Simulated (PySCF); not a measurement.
Steps of a relaxation of [Tl(NC)2]+

[Tl(NC)2]+ (singlet). PySCF 2.14.0, RKS PBE0, Tl def2-SVP with ECP60, N def2-SVP, C def2-SVP; non-relativistic Hamiltonian with scalar-relativistic core potentials where named; density fitting; no spin-orbit coupling. Origin of the start: template. Columns: position (Å) and force (eV/Å). Energies are counted from the last step; some of the 17 steps are shown. Forces carry noise of the integration grid, about 0.01 to 0.03 eV/Å.

Run from Python with OMP_NUM_THREADS=2. Where DIIS fails, smearing, a level shift and second-order steps follow.
It took 72 s on 2 threads of Intel(R) Xeon(R) Platinum 8259CL CPU @ 2.50GHz (Skylake/Cascade Lake), on a shared host, from the converged density of the start.

```xyz
5
step 0  E = 0.695 eV
Tl    0.0000    0.0000   -0.2211     0.00    0.00    1.26
N     1.9439    0.0000    0.6489    -1.30    0.00   -1.05
C     3.0210    0.0000    1.1309     0.88    0.00    0.42
N    -1.9439    0.0000    0.6489     1.30    0.00   -1.05
C    -3.0210    0.0000    1.1309    -0.88    0.00    0.42
```

```xyz
5
step 5  E = 0.039 eV
Tl    0.0000    0.0000    0.4911     0.00    0.00   -0.05
N     1.9829    0.0000    0.5183     0.04    0.00    0.16
C     3.1157    0.0000    0.9054    -0.09    0.00   -0.13
N    -1.9829    0.0000    0.5183    -0.04    0.00    0.16
C    -3.1157    0.0000    0.9054     0.09    0.00   -0.13
```

```xyz
5
step 11  E = 0.004 eV
Tl    0.0000    0.0000    0.6124     0.00    0.00    0.01
N     1.9804    0.0000    0.6279     0.27    0.00    0.05
C     3.1731    0.0000    0.7352    -0.31    0.00   -0.05
N    -1.9804    0.0000    0.6279    -0.27    0.00    0.05
C    -3.1731    0.0000    0.7352     0.31    0.00   -0.05
```

Q: Where does the relaxation end?

A: It converges at step 16 in D∞h:
```xyz
5
step 16  E = 0
Tl    0.0000    0.0000    0.6674
N     1.9779    0.0000    0.6675
C     3.1723    0.0000    0.6681
N    -1.9779    0.0000    0.6675
C    -3.1723    0.0000    0.6681
```

Q: How did the contacts change?

A: 
| contact | start (Å) | end (Å) |
| --- | --- | --- |
| Tl1–N2 (NC) | 2.130 | 1.978 |
| Tl1–N4 (NC) | 2.130 | 1.978 |
